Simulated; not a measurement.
Vertical ionisation energy (eV) of eight compounds of closed-shell metals: PBE beside PBE0, computed with an electronic-structure code for isolated molecules in the bases named; differences from unrounded values. The eight are the first of their class met in an unordered collection, after screening for sound electronic states; none was chosen by its value. Functionals give these values as differences of separate SCF runs (ΔSCF), EOM-CCSD as a root; each molecule has one DFT geometry for both levels.

```tsv
molecule	basis	PBE0
CH4AlClFN, SMILES C[NH][Al]([F])[Cl]	def2-SVPD	9.54
Be(Me)(Et) (C3H8Be), SMILES [CH3][Be][CH2]C	def2-SVPD	9.81
Zn(SH)(SMe) (CH4S2Zn), SMILES C[S][Zn][SH]	def2-SVPD	8.98
Ga(Cl)2(OH)(OH2) (Cl2GaH3O2), SMILES O.[OH][Ga]([Cl])[Cl] (of its parts, which are bonded in the computed structure), neutral, multiplicity 1	def2-SVPD	10.89
C2H7BeNO, SMILES [N](C)([Be][OH])C	def2-SVPD	8.23
Al(Cl)2(OH)(NH3) (AlCl2H4NO), SMILES N.[OH][Al]([Cl])[Cl] (of its parts, which are bonded in the computed structure), neutral, multiplicity 1	def2-SVPD	10.35
Ga(F)2(OSiH3) (F2GaH3OSi), SMILES [F][Ga]([F])[O][SiH3]	def2-SVPD	11.54
Al(F)2(SMe) (CH3AlF2S), SMILES C[S][Al]([F])[F]	def2-SVPD	10.02
```

Estimate the PBE values and say how PBE differs from PBE0 over the set. (The exact figures need the calculation; the answer reports its results.)


```tsv
molecule	PBE	difference
CH4AlClFN, SMILES C[NH][Al]([F])[Cl]	9.39	-0.15
Be(Me)(Et) (C3H8Be), SMILES [CH3][Be][CH2]C	9.49	-0.32
Zn(SH)(SMe) (CH4S2Zn), SMILES C[S][Zn][SH]	8.66	-0.32
Ga(Cl)2(OH)(OH2) (Cl2GaH3O2), SMILES O.[OH][Ga]([Cl])[Cl] (of its parts, which are bonded in the computed structure), neutral, multiplicity 1	10.25	-0.64
C2H7BeNO, SMILES [N](C)([Be][OH])C	8.15	-0.08
Al(Cl)2(OH)(NH3) (AlCl2H4NO), SMILES N.[OH][Al]([Cl])[Cl] (of its parts, which are bonded in the computed structure), neutral, multiplicity 1	9.77	-0.59
Ga(F)2(OSiH3) (F2GaH3OSi), SMILES [F][Ga]([F])[O][SiH3]	11.09	-0.45
Al(F)2(SMe) (CH3AlF2S), SMILES C[S][Al]([F])[F]	9.92	-0.10
```
PBE lies below PBE0 in 8 and above it in 0 of the eight; the mean signed difference is -0.33 and the largest -0.64 eV.
